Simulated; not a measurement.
Input and output for Mo(NCO)4 (MoC4N4O4).

```yaml
crystal:
  periodic: [false, false, false]
  atoms:
    - {symbol: Mo, position_ang: [-0.001112, 0.000484, -0.000805]}
    - {symbol: N, position_ang: [0.830734, -1.468687, 0.896480]}
    - {symbol: C, position_ang: [1.359152, -2.400721, 1.485999]}
    - {symbol: O, position_ang: [1.867221, -3.297418, 2.064933]}
    - {symbol: N, position_ang: [1.102793, 1.476676, 0.507048]}
    - {symbol: C, position_ang: [1.823373, 2.412619, 0.823623]}
    - {symbol: O, position_ang: [2.527619, 3.313192, 1.124214]}
    - {symbol: N, position_ang: [-0.098665, 0.183992, -1.901636]}
    - {symbol: C, position_ang: [-0.169580, 0.317667, -3.115129]}
    - {symbol: O, position_ang: [-0.243272, 0.455952, -4.286793]}
    - {symbol: N, position_ang: [-1.837531, -0.190527, 0.496464]}
    - {symbol: C, position_ang: [-3.012393, -0.329835, 0.805887]}
    - {symbol: O, position_ang: [-4.148349, -0.473402, 1.099714]}
basis:
  gaussian: {orbitals: def2-mTZVPP}
hamiltonian: {xc: {name: HSE06}, dispersion: d4}
```

```sh
$ dft run in.yaml --threads 4 --pin off --events-out ev --progress --plain --max-ram 6963MiB
```

Output, abridged:

```
Functional definition: HSE06
2334 factors; their error is unknown
170 factors; integrals over basis functions are off by at most 3.1e-7 eV
mean field evaluation 1: about -20115.2765 eV, gradient 1.1e2 eV
mean field evaluation 2: about -19955.1078 eV, gradient 3.0e2 eV
mean field evaluation 4: about -20131.8871 eV, gradient 5.6e1 eV
mean field evaluation 8: about -20138.9787 eV, gradient 3.0e-1 eV
mean field evaluation 16: about -20139.0976 eV, gradient 3.7e-2 eV
mean field evaluation 32: about -20139.0976 eV, gradient 7.2e-4 eV
mean field -20139.09762063 eV, -740.0981867873 hartree, gradient 1.1e-5 eV, S^2 0.000000; 3 other end points of the search recorded, 0 dependent functions left out
reference -20139.09768373 eV, -740.0981891065 hartree; 49, 49 occupied and 252, 252 virtual orbitals, 2334 factors
Total energy: -20139.47375447 eV, -740.1120094513 hartree
```

Run time 37 s (4 threads of Intel Xeon Platinum 8259CL on a shared host), peak host memory 1.5 GiB.

In the def2 sets Mo takes a core potential; there is no spin–orbit coupling. HSE06 is defined as in plane-wave codes, on full-range PBE exchange. The restricted singlet is unstable towards broken spin symmetry in Hartree–Fock (as tested in another run); at RKS HSE06-D4/def2-mTZVPP this wasn't settled.
